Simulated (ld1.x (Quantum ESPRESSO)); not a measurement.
## Building the TM potential for Tm (revPBE, fully relativistic).

- Element: thulium (Tm)
- Generator: ld1.x (Quantum ESPRESSO) 7.5
- Type: norm-conserving Troullier–Martins (Kleinman–Bylander form)
- Functional: revPBE
- Relativity: fully relativistic
- Frozen core: [Kr] 4d10
- Valence charge: 23
- Reference configuration: 4f13 5s2 5p6 5d1 6s1 6p0
- Partial waves: 5s (bound): rc 1.15 bohr; 5d (bound): rc 2.70 bohr; 4f (bound): rc 1.25 bohr; 5p (bound): rc 1.85 bohr
- Local potential: the p channel
- Core correction: a·sin(br)/r model core inside 1.05 bohr

Open shells are filled in proportion to 2j + 1 (rel_dist='average').

Occupied shells without a wave of their own: 6s. They enter only through the test configuration that unscreens the potential, and ld1.x also counts them in the model core charge.

(1) Does this generation succeed?

Answers

(1) No. ld1.x (Quantum ESPRESSO) 7.5 stopped with "run_pseudo: Errors in PS-KS equation": the pseudo-atom solver did not find the valence states with the expected number of nodes, which is the usual sign of a ghost state. Before that it printed "Warning: n=2, l=0 expected 1 nodes, found 2".

Time and hardware: the run behind this lasted 1.2 s of wall time on one thread (processor not recorded).
